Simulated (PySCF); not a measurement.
[La(mal)]2+ at several levels of theory

Computed with PySCF 2.14.0 (density fitting, no spin-orbit coupling) at the geometry relaxed with PBE0:

```xyz
9
[La(mal)]2+ (singlet)
La    0.0000    0.0000   -0.6604
O     1.3155    0.0000    1.0691
O    -1.3155    0.0000    1.0691
C     1.2198    0.0000    2.3645
C    -1.2198    0.0000    2.3645
C     0.0000    0.0000    3.0374
H     2.1727    0.0000    2.9163
H    -2.1727    0.0000    2.9163
H     0.0000    0.0000    4.1296
```

```tsv
level	basis	state	HOMO (eV)	gap (eV)	charge on La1 (e)	population of f-type functions on La1 (polarisation alone where 4f lies in the core)	dipole about the centre of mass (D)	largest force component (eV/Å)
PBE0	La lcecp-1-SVP with ECP46, O def2-SVP, C def2-SVP, H def2-SVP	singlet	-16.53	4.42	1.94	0.07	1.68	0.01
PBE0	La lcecp-1-TZVP with ECP46, O def2-TZVP, C def2-TZVP, H def2-TZVP	singlet	-16.42	4.44	2.02	0.09	1.68	0.59
```

In the lcecp rows the 4f levels are missing from HOMO and gap, and the state counts the valence alone.

Charges are Mulliken's, which hang on the basis. The relaxation used the grid (50, 194), these runs (75, 302) or, all-electron (x2c bases, spin-free X2C Hamiltonian), (99, 590).

A further run in the first row's basis gives HOMO (eV) -15.72, gap (eV) 2.67, charge on La1 (e) 1.82, population of f-type functions on La1 (polarisation alone where 4f lies in the core) 0.07, dipole about the centre of mass (D) 1.10, largest force component (eV/Å) 0.72. Which level was it?
A. B3LYP
B. BP86

B. The others give HOMO -16.31 eV (B3LYP).

In the first row's basis the gap widens with exact exchange: 2.7 eV for BP86 (none); 4.0 to 4.4 eV for B3LYP, PBE0 (a fixed share).

Timing: 4 timed runs behind this (inputs of 9 atoms) took 8.5 to 29 s of wall time each, on 2 threads of Arm Neoverse V1. The hosts were shared with other jobs, which can slow a run.
